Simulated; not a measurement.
# Reading a saddle point

A first-order saddle point of C2H8AlNO, singlet, PBE0-D4/def2-TZVP, with one imaginary mode of 1404i cm⁻¹:

```
atom    x (Å)    y (Å)    z (Å)
 Al1  -0.1097   0.1133  -0.3898
  N2   1.6158  -0.3620   0.2944
  O3  -0.7790  -1.3593  -0.9665
  C4  -0.7671  -1.5842   0.4838
  H5   0.6660  -1.0136   0.8244
  C6  -0.6355   1.9646  -0.6051
  H7   2.2689  -0.9035  -0.2565
  H8   2.1177   0.2062   0.9624
  H9  -0.3734  -2.5808   0.7159
 H10  -1.7704  -1.5107   0.9177
 H11  -0.3326   2.3379  -1.5891
 H12  -1.7209   2.0747  -0.5363
 H13  -0.1797   2.6173   0.1446
```

Computed with an electronic-structure code (basis: def2-TZVPP and def2-QZVPP); correlated methods freeze the cores. Extrapolation: Hartree–Fock as exp(−7.88 √X), correlation as X^−2.97.

Question: Which contacts change along the imaginary mode, and what lies on either side? (A judgement: the text doesn't fix the answer.)

Answer: By the calculation: The step is C₂H₈AlNO ([CH3][O][Al]([CH3])[NH2]) → C₂H₅AlO ([CH3][Al]1[CH2][O]1) + NH₃ (still joined by a long Al–N bond), with the molecules in contact on both sides. Shortening one way: Al1–C4, N2–H5; lengthening the same way: Al1–N2, C4–H5.
| pair | one side (Å) | saddle (Å) | other side (Å) |
| --- | --- | --- | --- |
| Al1–C4 | 2.86 | 2.02 | 1.90 |
| N2–H5 | 3.17 | 1.27 | 1.02 |
| Al1–N2 | 1.77 | 1.92 | 2.04 |
| C4–H5 | 1.10 | 1.58 | 2.92 |

Question: Which side is lower, and how far does the saddle lie above each? (To be estimated.)

Answer: The calculation gives: The side with Al1–N2, C4–H5 short is lower by 1.894 eV; the saddle lies 2.819 eV above it and 0.925 eV above the other (CCSD(T) at an estimated basis limit (MP2 extrapolated from triple and quadruple zeta, plus CCSD(T) − MP2 in triple zeta); electronic energies).

The T1 diagnostic stays at or below 0.014.

Labels in which every atom is bracketed show which atoms are joined, not bond orders.

For scale, one of the runs: CCSD(T)/def2-TZVPP, 278 basis functions, launched by `dft run in.yaml --threads 8 --pin off --events-out ev --progress --plain --max-ram 19148MiB`. Time: 63 s of wall clock on 8 CPU threads of a Oxide Virtual Turin-like; the host was shared. Peak host memory: 7.9 GiB.
